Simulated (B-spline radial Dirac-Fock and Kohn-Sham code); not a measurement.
# Auger decay of the 2s hole in Rn⁺

System: Rn⁺, configuration [Xe] 4f14 5d10 6s2 6p5.

Calculated with a radial finite-basis atomic code, using independent-particle radiative and Coulomb Auger rates from relativistic LDA hole-state orbitals, with Dirac-Fock energies. Kinetic energies are configuration averages from the vacuum level; the two-hole energies are estimated from single-hole states.

```csv
transition,kinetic energy (eV),width (meV),share (%)
L1-L3M4,288.8,3440,25.8
L1-L3M5,426.2,4340,32.5
L1-L2N6,440.8,203,1.5
L1-L2N7,448.2,270,2.0
L1-L3N1,2280.4,252,1.9
L1-L3N2,2422.4,102,0.8
L1-L3N3,2585.2,133,1.0
L1-L3N4,2816.5,466,3.5
L1-L3N5,2848.2,561,4.2
L1-L3N6,3159.2,349,2.6
L1-L3N7,3166.7,426,3.2
L1-M1M2,9326.4,150,1.1
L1-M1M3,9952.3,232,1.7
L1-M1M4,10458.7,176,1.3
L1-M1M5,10588.2,219,1.6
L1-M4M5,12046.1,306,2.3
```

Coster-Kronig rates are the weakest part of this model and often come out 1.5 to 2.5 times too large. The listed channels hold 87 % of the non-radiative rate. Summed by principal shells, of 13.3 eV in all: LLM 58.3 %, LLN 22.0 %, LMM 10.3 %, LMN 4.3 %, LLO 3.4 %, LMO 0.7 %.
